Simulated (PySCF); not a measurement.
Ranking problems on computed properties.

Each SMILES stands for a single optimised conformer of the isolated species, non-relativistic unless stated; the electronic structure was computed with PySCF and density fitting.

Dipoles, sizes and rotational constants follow the conformer. The torsions of the flexible species, by atom-mapped SMILES:
- `[CH:1]#[C:2][CH2:3][C:4]1=[CH:5][C@@H:6]1[F:7]`: C2–C3–C4–C5 -7°
- `[CH2:1]=[C:2]=[C:3]=[CH:4][C:5](=[CH2:6])[F:7]`: C3–C4–C5–C6 180°
- `[CH3:1][CH2:2][O:3][C@H:4]1[O:5][CH2:6][C:7]1=[O:8]`: C1–C2–O3–C4 179°, C2–O3–C4–O5 74°

Task: Rank by HOMO–LUMO gap, highest first (PBE0/def2-SVPD at GFN2-xTB geometries).
A. `C#CCC1=C[C@@H]1F`
B. `C#C[C@@H]1C(=C)[C@@H]1F`
C. `C#C[C@]1(F)[C@@H]2C[C@@H]21`
D. `C#C[C@@H](F)C#CC`
E. `C=C=C=CC(=C)F`
F. `CCO[C@H]1OCC1=O`

Result: C (8.01 eV), A (7.75 eV), D (7.37 eV), B (6.65 eV), F (6.39 eV), E (4.45 eV).

Task: Rank by lowest triplet excitation (Tamm–Dancoff), highest first (TDA PBE0/def2-SVPD at GFN2-xTB geometries).
A. `C#C[C@@H]1C(=C)[C@@H]1F`
B. `C#C[C@]1(F)[C@@H]2C[C@@H]21`
C. `C=C=C=CC(=C)F`
D. `C#CCC1=C[C@@H]1F`
E. `CCO[C@H]1OCC1=O`
F. `C#C[C@@H](F)C#CC`
G. `C#C[C@@H]1CC=C1F`

Result: B (5.21 eV), F (4.97 eV), D (4.76 eV), G (4.50 eV), A (4.19 eV), E (3.58 eV), C (2.14 eV).

Task: Rank by HOMO energy, highest first (PBE0/def2-SVPD at GFN2-xTB geometries).
A. `C=C=C=CC(=C)F`
B. `C#C[C@]1(F)[C@@H]2C[C@@H]21`
C. `C#CCC1=C[C@@H]1F`
D. `C#C[C@@H]1C(=C)[C@@H]1F`

Result: A (-6.68 eV), D (-7.52 eV), B (-7.79 eV), C (-7.98 eV).

Task: Rank by static isotropic polarisability, lowest first (PBE0/def2-SVPD at GFN2-xTB geometries).
A. `C#CCC1=C[C@@H]1F`
B. `C#C[C@@H]1C(=C)[C@@H]1F`
C. `C#C[C@]1(F)[C@@H]2C[C@@H]21`
D. `C=C=C=CC(=C)F`

Result: C (63.6 au), A (65.9 au), B (69.3 au), D (95.8 au).

Task: By how much do the two ends of that ranking differ?

Result: By 32.2 au, between `C=C=C=CC(=C)F` and `C#C[C@]1(F)[C@@H]2C[C@@H]21`.

Task: Rank by lowest singlet excitation, lowest first (TDDFT PBE0/def2-SVPD at GFN2-xTB geometries).
A. `C#C[C@@H]1C(=C)[C@@H]1F`
B. `C#C[C@@H](F)C#CC`
C. `C=C=C=CC(=C)F`
D. `C#CCC1=C[C@@H]1F`
E. `C1=C([C@@H](C1)C#C)F`
F. `O(CC)[C@@H]1C(CO1)=O`

Result: C (3.91 eV), F (4.19 eV), A (5.39 eV), B (5.76 eV), D (6.17 eV), E (6.53 eV).

Task: Rank by dipole moment, lowest first (PBE0/def2-SVPD at GFN2-xTB geometries).
A. `C=C=C=CC(=C)F`
B. `C#C[C@@H]1CC=C1F`
C. `C#CCC1=C[C@@H]1F`
D. `C#C[C@@H](F)C#CC`

Result: A (1.30 D), B (1.72 D), C (2.07 D), D (2.47 D).

Cost: 7 timed runs behind this (TDDFT PBE0/def2-SVPD; inputs of 12 to 16 atoms) needed 42 to 96 s of wall time each (median 55 s), on one thread of various Arm Neoverse and Intel Xeon processors. The hosts were shared with other jobs.
